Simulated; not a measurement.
Excited configurations of Np I: one electron is placed in a higher orbital outside [Rn] 5f4 6d1 7s1. The ground configuration is [Rn] 5f4 6d1 7s2. Calculated with a radial shooting solver on a logarithmic mesh with Libxc functionals: scalar-relativistic Kohn-Sham, LDA (Slater exchange, Perdew-Wang correlation), spin-polarised, spherical densities, point nucleus; open shells are filled with parallel spins first (spin-orbit coupling, left out, can overturn this in heavy ions). Excitation = E - E(ground); binding = E(ion) - E, where the ion is the core of charge +1; n* = 1/sqrt(2 binding) in atomic units, and the quantum defect is n - n*.

outer orbital  excitation (eV)  binding (eV)     n*  quantum defect  <r> (bohr)
6f                       5.474         0.960  3.764           2.236       16.16
7p                       2.490         3.944  1.857           5.143       5.467
7d                       4.868         1.566  2.947           4.053       10.98
7f                       5.761         0.673  4.495           2.505       27.33

The Delta-SCF ionisation energy is 6.434 eV (NIST Atomic Spectra Database: 6.266 eV, measured). Self-interaction in the functional shifts the binding energies and quantum defects, so they are the method's values and not measured ones. Open shells are spherical and high-spin; term and fine-structure splittings are not resolved. Spin-orbit splitting is averaged out at the scalar-relativistic level.

Run times: 6 timed runs behind this needed 0.29 to 0.39 s of wall time each (median 0.3 s), on one thread (processor not recorded).
